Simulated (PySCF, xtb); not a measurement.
Al(Cl)2(OH)(NH3) (AlCl₂H₄NO), SMILES N.[OH][Al]([Cl])[Cl] (of its parts, which are bonded in the computed structure), neutral, multiplicity 1. The values are those of a single conformer.

Harmonic wavenumbers (cm⁻¹) from GFN2-xTB run with xtb at its own minimum, in rising order: 104, 105, 108, 140, 163, 206, 279, 335, 395, 417, 422, 457, 576, 864, 1206, 1480, 1481, 3402, 3411, 3412, 3825.

**Question.** What does PBE-D3(BJ)/def2-SVP (PySCF) give at its own minimum? (An estimate is asked for; the answer gives what the named calculation found.)

**Answer.** 114, 126, 144, 156, 187, 225, 248, 402, 490, 516, 621, 639, 661, 833, 1158, 1561, 1563, 3372, 3498, 3506, 3824. Paired by order, the mean absolute difference is 64 cm⁻¹ and the zero-point energies are 32.6 and 34.1 kcal/mol.
